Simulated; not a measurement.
Reaction (formal hydrolysis of the In–Cl bond): `C[CH2][In]([OH])[Cl]` + H₂O → `C[CH2][In]([OH])[OH]` + HCl

Computed with an electronic-structure code on PBE0-D4/def2-TZVP structures; ΔE is electronic, products minus reactants. CBS: MP2 limit from def2 TZ/QZ plus the TZ coupled-cluster correction, frozen cores. This one scheme is used for every species. Functionals use def2-TZVPP. def2 core potentials past Kr. For In outer-core shells are correlated without core-valence functions, which leaves a few kJ/mol of doubt a bond. Each species was taken in one conformer, which may not be the lowest.

`C[CH2][In]([OH])[Cl]`:

Cartesian coordinates in Å:
```
C -1.441 0.867 0.404
C -0.349 0.502 -0.589
In 1.092 -0.876 0.212
O 2.709 -1.720 -0.556
Cl 0.851 -1.629 2.410
H -2.006 -0.008 0.730
H -1.037 1.338 1.302
H -2.152 1.569 -0.045
H -0.757 0.035 -1.488
H 0.212 1.380 -0.917
H 2.878 -1.458 -1.464
```

H₂O:

Z-matrix (Å, degrees):
```
O
H 1 0.960
H 1 0.960 2 105.1
```

`C[CH2][In]([OH])[OH]`:

Z-matrix (Å, degrees):
```
C
C 1 1.524
H 1 1.092 2 112.1
H 1 1.094 2 110.6 3 -119.5
H 1 1.092 2 112.1 3 121.0
In 2 2.139 1 113.6 3 -60.6
H 2 1.092 1 111.1 3 179.2
H 2 1.092 1 111.1 3 59.6
O 6 1.994 2 124.1 1 91.0
O 6 1.994 2 124.0 1 -87.9
H 9 0.960 6 113.7 2 -178.8
H 10 0.960 6 113.7 2 178.7
```

HCl:

Cartesian coordinates in Å:
```
Cl -0.008 -0.236 0.594
H 0.008 0.236 -0.594
```

Task: Is it downhill or uphill in electronic energy at CCSD(T)/CBS, and by how much? (Best estimate.)

Result: The calculation gave: Uphill: ΔE = +92.0 kJ/mol.

Task: What do these levels give: LDA (SPW92), revPBE-D4, PBE0-D4, BHLYP-D4, ωB97M-V, HF/def2-QZVPP? (Best estimate.)

Result: The calculation gave: LDA (SPW92) 87.5, revPBE-D4 88.3, PBE0-D4 97.7, BHLYP-D4 101.3, ωB97M-V 93.7, HF/def2-QZVPP 106.6 kJ/mol.

Largest T1 diagnostic among the species: 0.015.

From PBE to PBE0 (25 % exact exchange), in def2-TZVPP and without D4, ΔE moves by +8.9 kJ/mol. Leaving LDA and LC-ωPBE aside and taking each functional with its dispersion term where it has one, the values, not all of them listed here, spread over 16.6 kJ/mol, from BLYP-D4 to BHLYP-D4.

Wall times of runs on species here (2 to 12 atoms): CCSD(T)/def2-QZVPP single point (2 runs), 0.95 to 1.4 s each on 2 threads; revPBE-D4/def2-TZVPP single point (4 runs), 0.2 to 2.7 s each on 2 to 4 threads; BHLYP-D4/def2-TZVPP single point (4 runs), 0.25 to 4.1 s each on 2 to 4 threads; B97M-V/def2-TZVPP single point (4 runs), 0.55 to 12 s each on 2 to 4 threads; MP2/def2-QZVPP single point (2 runs), 25 to 41 s each on 4 threads; CCSD(T)/def2-TZVPP single point (4 runs), 0.25 s to 7.2 min each on 2 to 4 threads. They ran on AMD EPYC 7B13 or Arm Neoverse V1 (where recorded). Some hosts were shared, so the times are rough. The program was a development build.
